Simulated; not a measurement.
Isomers of C8H20O4V (doublet), relaxed with PBE-D4/def2-SVP; total energies from the program at RPA@PBE/def2-TZVP.

```
isomer                description  energy (Eh)
     A         V(OEt)4 (C8H20O4V)  -1561.42841
     B  V(OiPr)2(OMe)2 (C8H20O4V)  -1561.43226
```

Correlated methods freeze 17 core orbitals; core or outer-core shells of V are correlated, in sets that lack core-valence functions.

Problem. Work out the relative energies (1 Eh = 2625.5 kJ/mol) and the Boltzmann populations at 500 K from electronic energies alone (R = 8.314 J/mol/K).

Solution. ΔE: A 10.1, B 0.0 kJ/mol. RT = 4.16 kJ/mol. Factors exp(−ΔE/RT): A 0.0882, B 1; sum 1.088. Populations: A 8.1 %, B 91.9 %. Zero-point energy, vibrational entropy and symmetry numbers are left out and can shift these; an error of 4 kJ/mol changes a ratio by a factor of 2.6. Over the other density-functional and correlated levels in def2 sets, the gap between B and A ranges from 3 to 12 kJ/mol.

Time and hardware: two timed runs behind this (inputs of 33 atoms) needed 14 s of wall time each, on one NVIDIA H100 GPU, with 2 threads of AMD EPYC 7R13. The hosts and some GPUs were shared, and the program was a development build.
